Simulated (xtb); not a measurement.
xtb input (GFN2-xTB):

```bash
xtb mol.xyz --gfn 2 --sp --chrg -1 --uhf 1
```
mol.xyz:
```
3

F     -0.00000000    -0.00000000    -1.85692335
S      0.00000000     0.00000000     0.00000000
F      0.00000000     0.00000000     1.85692335
```

Output:

```
-----------------------------------------------------------
     |                   =====================                   |
     |                           x T B                           |
     |                   =====================                   |
     |                         S. Grimme                         |
     |          Mulliken Center for Theoretical Chemistry        |
     |                    University of Bonn                     |
      -----------------------------------------------------------

   xtb is free software: you can redistribute it and/or modify it under
   the terms of the GNU Lesser General Public License as published by
   the Free Software Foundation, either version 3 of the License, or
   (at your option) any later version.

   xtb is distributed in the hope that it will be useful,
   but WITHOUT ANY WARRANTY; without even the implied warranty of
   MERCHANTABILITY or FITNESS FOR A PARTICULAR PURPOSE.  See the
   GNU Lesser General Public License for more details.

   Cite this work as:
   * C. Bannwarth, E. Caldeweyher, S. Ehlert, A. Hansen, P. Pracht,
     J. Seibert, S. Spicher, S. Grimme, WIREs Comput. Mol. Sci., 2020, 11,
     e01493. DOI: 10.1002/wcms.1493

   for GFN2-xTB:
   * C. Bannwarth, S. Ehlert and S. Grimme., J. Chem. Theory Comput., 2019,
     15, 1652-1671. DOI: 10.1021/acs.jctc.8b01176
   for GFN1-xTB:
   * S. Grimme, C. Bannwarth, P. Shushkov, J. Chem. Theory Comput., 2017,
     13, 1989-2009. DOI: 10.1021/acs.jctc.7b00118
   for GFN0-xTB:
   * P. Pracht, E. Caldeweyher, S. Ehlert, S. Grimme, ChemRxiv, 2019, preprint.
     DOI: 10.26434/chemrxiv.8326202.v1
   for GFN-FF:
   * S. Spicher and S. Grimme, Angew. Chem. Int. Ed., 2020, 59, 15665-15673.
     DOI: 10.1002/anie.202004239

   for ALPB and GBSA implicit solvation:
   * S. Ehlert, M. Stahn, S. Spicher, S. Grimme, J. Chem. Theory Comput.,
     2021, 17, 4250-4261. DOI: 10.1021/acs.jctc.1c00471

   for ddCOSMO and CPCM-X implicit solvation:
   * M. Stahn, S. Ehlert, S. Grimme, J. Phys. Chem. A,
     2023, XX, XXXX-XXXX. DOI: 10.1021/acs.jpca.3c04382

   for DFT-D4:
   * E. Caldeweyher, C. Bannwarth and S. Grimme, J. Chem. Phys., 2017,
     147, 034112. DOI: 10.1063/1.4993215
   * E. Caldeweyher, S. Ehlert, A. Hansen, H. Neugebauer, S. Spicher,
     C. Bannwarth and S. Grimme, J. Chem. Phys., 2019, 150, 154122.
     DOI: 10.1063/1.5090222
   * E. Caldeweyher, J.-M. Mewes, S. Ehlert and S. Grimme, Phys. Chem. Chem. Phys.
     2020, 22, 8499-8512. DOI: 10.1039/D0CP00502A

   for sTDA-xTB:
   * S. Grimme and C. Bannwarth, J. Chem. Phys., 2016, 145, 054103.
     DOI: 10.1063/1.4959605

   in the mass-spec context:
   * V. Asgeirsson, C. Bauer and S. Grimme, Chem. Sci., 2017, 8, 4879.
     DOI: 10.1039/c7sc00601b
   * J. Koopman and S. Grimme, ACS Omega 2019, 4, 12, 15120-15133.
     DOI: 10.1021/acsomega.9b02011

   for metadynamics refer to:
   * S. Grimme, J. Chem. Theory Comput., 2019, 155, 2847-2862
     DOI: 10.1021/acs.jctc.9b00143

   for SPH calculations refer to:
   * S. Spicher and S. Grimme, J. Chem. Theory Comput., 2021, 17, 1701-1714
     DOI: 10.1021/acs.jctc.0c01306

   for ONIOM refer to:
   * C. Plett, A. Katbashev, S. Ehlert, S. Grimme, M. Bursch,
     Phys. Chem. Chem. Phys., 2023, 25, 17860-17868. DOI: 10.1039/D3CP02178E

   for DIPRO refer to:
   * J. Kohn, N. Gildemeister, S. Grimme, D. Fazzi, A. Hansen,
     J. Chem. Phys., 2023, just accepted.

   for PTB refer to:
   * S. Grimme, M. Mueller, A. Hansen, J. Chem. Phys., 2023, 158, 124111.
     DOI: 10.1063/5.0137838

   with help from (in alphabetical order)
   P. Atkinson, C. Bannwarth, F. Bohle, G. Brandenburg, E. Caldeweyher
   M. Checinski, S. Dohm, S. Ehlert, S. Ehrlich, I. Gerasimov, C. Hölzer
   A. Katbashev, J. Kohn, J. Koopman, C. Lavigne, S. Lehtola, F. März, M. Müller,
   F. Musil, H. Neugebauer, J. Pisarek, C. Plett, P. Pracht, F. Pultar,
   J. Seibert, P. Shushkov, S. Spicher, M. Stahn, M. Steiner, T. Strunk,
   J. Stückrath, T. Rose, and J. Unsleber

   ID    Z sym.   atoms
    1    9 F      1, 3
    2   16 S      2

           -------------------------------------------------
          |                Calculation Setup                |
           -------------------------------------------------

           -------------------------------------------------
          |                 G F N 2 - x T B                 |
           -------------------------------------------------

        Reference                      10.1021/acs.jctc.8b01176
      * Hamiltonian:
        H0-scaling (s, p, d)           1.850000    2.230000    2.230000
        zeta-weighting                 0.500000
      * Dispersion:
        s8                             2.700000
        a1                             0.520000
        a2                             5.000000
        s9                             5.000000
      * Repulsion:
        kExp                           1.500000    1.000000
        rExp                           1.000000
      * Coulomb:
        alpha                          2.000000
        third order                    shell-resolved
        anisotropic                    true
        a3                             3.000000
        a5                             4.000000
        cn-shift                       1.200000
        cn-exp                         4.000000
        max-rad                        5.000000

          ...................................................
          :                      SETUP                      :
          :.................................................:
          :  # basis functions                  18          :
          :  # atomic orbitals                  17          :
          :  # shells                            7          :
          :  # electrons                        21          :
          :  max. iterations                   250          :
          :  Hamiltonian                  GFN2-xTB          :
          :  restarted?                      false          :
          :  GBSA solvation                  false          :
          :  PC potential                    false          :
          :  electronic temp.          300.0000000     K    :
          :  accuracy                    1.0000000          :
          :  -> integral cutoff          0.2500000E+02      :
          :  -> integral neglect         0.1000000E-07      :
          :  -> SCF convergence          0.1000000E-05 Eh   :
          :  -> wf. convergence          0.1000000E-03 e    :
          :  Broyden damping             0.4000000          :
          :  net charge                         -1          :
          :  unpaired electrons                  1          :
          ...................................................

 iter      E             dE          RMSdq      gap      omega  full diag
   1    -12.9186301 -0.129186E+02  0.690E+00    5.37       0.0  T
   2    -12.9233288 -0.469861E-02  0.238E+00    5.36       1.0  T
   3    -12.9235613 -0.232587E-03  0.953E-01    5.33       1.0  T
   4    -12.9235949 -0.335841E-04  0.232E-01    5.32       1.0  T
   5    -12.9235998 -0.488013E-05  0.331E-02    5.33       1.7  T
   6    -12.9235999 -0.122160E-06  0.887E-03    5.33       6.5  T
   7    -12.9235999 -0.105410E-07  0.234E-03    5.33      24.7  T
   8    -12.9235999 -0.196782E-08  0.583E-05    5.33     990.7  T
   9    -12.9235999  0.104450E-11  0.712E-05    5.33     810.8  T

   *** convergence criteria satisfied after 9 iterations ***

         #    Occupation            Energy/Eh            Energy/eV
      -------------------------------------------------------------
         1        2.0000           -0.5368202             -14.6076
       ...           ...                  ...                  ...
         5        2.0000           -0.2464135              -6.7053
         6        2.0000           -0.2464135              -6.7053
         7        2.0000           -0.2362494              -6.4287
         8        2.0000           -0.2362494              -6.4287
         9        2.0000           -0.2195966              -5.9755
        10        1.5000           -0.1619697              -4.4074
        11        1.5000           -0.1619697              -4.4074 (HOMO)
        12                          0.0339227               0.9231 (LUMO)
        13                          0.2037373               5.5440
        14                          0.2037373               5.5440
        15                          0.2397767               6.5247
        16                          0.2397767               6.5247
        17                          0.5518364              15.0162
      -------------------------------------------------------------
                  HL-Gap            0.1958924 Eh            5.3305 eV
             Fermi-level           -0.1129966 Eh           -3.0748 eV

 SCC (total)                   0 d,  0 h,  0 min,  0.003 sec
 SCC setup                      ...        0 min,  0.000 sec (  2.872%)
 Dispersion                     ...        0 min,  0.000 sec (  0.629%)
 classical contributions        ...        0 min,  0.000 sec (  0.647%)
 integral evaluation            ...        0 min,  0.000 sec ( 15.918%)
 iterations                     ...        0 min,  0.001 sec ( 53.852%)
 molecular gradient             ...        0 min,  0.001 sec ( 20.663%)
 printout                       ...        0 min,  0.000 sec (  5.021%)

         :::::::::::::::::::::::::::::::::::::::::::::::::::::
         ::                     SUMMARY                     ::
         :::::::::::::::::::::::::::::::::::::::::::::::::::::
         :: total energy             -12.922836996062 Eh    ::
         :: gradient norm              0.006066443576 Eh/a0 ::
         :: HOMO-LUMO gap              5.330502944113 eV    ::
         ::.................................................::
         :: SCC energy               -12.923599984773 Eh    ::
         :: -> isotropic ES            0.172510045596 Eh    ::
         :: -> anisotropic ES         -0.004581843084 Eh    ::
         :: -> anisotropic XC         -0.000835371202 Eh    ::
         :: -> dispersion             -0.000972247987 Eh    ::
         :: repulsion energy           0.000762988711 Eh    ::
         :: add. restraining           0.000000000000 Eh    ::
         :: total charge              -1.000000000000 e     ::
         :::::::::::::::::::::::::::::::::::::::::::::::::::::

           -------------------------------------------------
          |                Property Printout                |
           -------------------------------------------------

    * Orbital Energies and Occupations

         #    Occupation            Energy/Eh            Energy/eV
      -------------------------------------------------------------
         1        2.0000           -0.5368202             -14.6076
         2        2.0000           -0.5318155             -14.4714
         3        2.0000           -0.4774929             -12.9932
         4        2.0000           -0.2851476              -7.7593
         5        2.0000           -0.2464135              -6.7053
         6        2.0000           -0.2464135              -6.7053
         7        2.0000           -0.2362494              -6.4287
         8        2.0000           -0.2362494              -6.4287
         9        2.0000           -0.2195966              -5.9755
        10        1.5000           -0.1619697              -4.4074
        11        1.5000           -0.1619697              -4.4074 (HOMO)
        12                          0.0339227               0.9231 (LUMO)
        13                          0.2037373               5.5440
        14                          0.2037373               5.5440
        15                          0.2397767               6.5247
        16                          0.2397767               6.5247
Note: The following floating-point exceptions are signalling: IEEE_DENORMAL
normal termination of xtb
        17                          0.5518364              15.0162
      -------------------------------------------------------------
                  HL-Gap            0.1958924 Eh            5.3305 eV
             Fermi-level           -0.1129966 Eh           -3.0748 eV

     #   Z          covCN         q      C6AA      α(0)
     1   9 F        0.754    -0.452    14.201     4.451
     2  16 S        1.509    -0.096   144.662    20.263
     3   9 F        0.754    -0.452    14.201     4.451

 Mol. C6AA /au·bohr⁶  :        372.356335
 Mol. C8AA /au·bohr⁸  :      13007.012182
 Mol. α(0) /au        :         29.164988

Wiberg/Mayer (AO) data.
largest (>0.10) Wiberg bond orders for each atom

 ---------------------------------------------------------------------------
     #   Z sym  total        # sym  WBO       # sym  WBO       # sym  WBO
 ---------------------------------------------------------------------------
     1   9 F    0.827 --     2 S    0.755
     2  16 S    1.510 --     3 F    0.755     1 F    0.755
     3   9 F    0.827 --     2 S    0.755
 ---------------------------------------------------------------------------

Topologies differ in total number of bonds
Writing topology from bond orders to xtbtopo.mol

molecular dipole:
                 x           y           z       tot (Debye)
 q only:        0.000       0.000       0.000
   full:       -0.000       0.000       0.000       0.000
molecular quadrupole (traceless):
                xx          xy          yy          xz          yz          zz
 q only:        5.567       0.000       5.567       0.000       0.000     -11.135
  q+dip:        6.311       0.000       6.311       0.000       0.000     -12.621
   full:        6.077      -0.000       6.077       0.000       0.000     -12.155

           -------------------------------------------------
          | TOTAL ENERGY              -12.922836996062 Eh   |
          | GRADIENT NORM               0.006066443576 Eh/α |
          | HOMO-LUMO GAP               5.330502944113 eV   |
           -------------------------------------------------

------------------------------------------------------------------------
------------------------------------------------------------------------
 total:
 SCF:
```
